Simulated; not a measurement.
Reactions of `B[SeH]`.

Gas-phase electronic energies from the program, PBE0-D4/def2-TZVP geometries. CBS: MP2 limit from def2 TZ/QZ plus the TZ coupled-cluster correction, frozen cores. This one scheme is used for every species. DFT in def2-TZVPP. Elements past krypton have def2 core potentials. For In, Se outer-core shells are correlated without core-valence functions, which leaves a few kJ/mol of doubt a bond. Scalar relativity is left out up to krypton. One conformer a species, not always the lowest.

```tsv
reaction	CCSD(T)/CBS(def2) (kJ/mol)
`B[SeH]` + `OCS` → `BSCO` + H₂Se	-19
`B[SeH]` + `FC([SiH3])S` → `BSC(F)[SiH3]` + H₂Se	-1
`B[SeH]` + `NCF` → `NC(F)[SeH]` + BH₃	?
`B[SeH]` + `[InH3]` → `[SeH][InH2]` + BH₃	-30
`B[SeH]` + `O[SiH2]F` → `BO[SiH2]F` + H₂Se	-38
`B[SeH]` + `N=C(O)[SiH3]` → `B/N=C(/O)[SiH3]` + H₂Se	?
`B[SeH]` + `BS` → `BSB` + H₂Se	27
`B[SeH]` + `[NH2][AlH2]` → `[NH2][AlH][SeH]` + BH₃	-24
`B[SeH]` + `SBS` → `BSBS` + H₂Se	?
`B[SeH]` + `CC[SiH3]` → `CC[SiH2][SeH]` + BH₃	32
```

Problem. Fill in the missing values. (An estimate is asked.)

Solution. The calculation gave: `B[SeH]` + `NCF` → `NC(F)[SeH]` + BH₃: +159.4 kJ/mol; `B[SeH]` + `N=C(O)[SiH3]` → `B/N=C(/O)[SiH3]` + H₂Se: -12.7 kJ/mol; `B[SeH]` + `SBS` → `BSBS` + H₂Se: +15.9 kJ/mol.

Largest T1 diagnostic: 0.015, for `B/N=C(/O)[SiH3]`.

Wall times of runs on species here (3 to 12 atoms): PBE0-D4/def2-TZVPP single point (23 runs), 0.45 to 3.6 s each; PBE0-D4/def2-TZVP vibrational analysis (22 runs), 3.5 s to 2.7 min each. They ran on 2 to 4 threads of various AMD EPYC, Arm Neoverse and Intel Xeon processors (where recorded). Some hosts were shared, so the times are rough. The program was a development build.
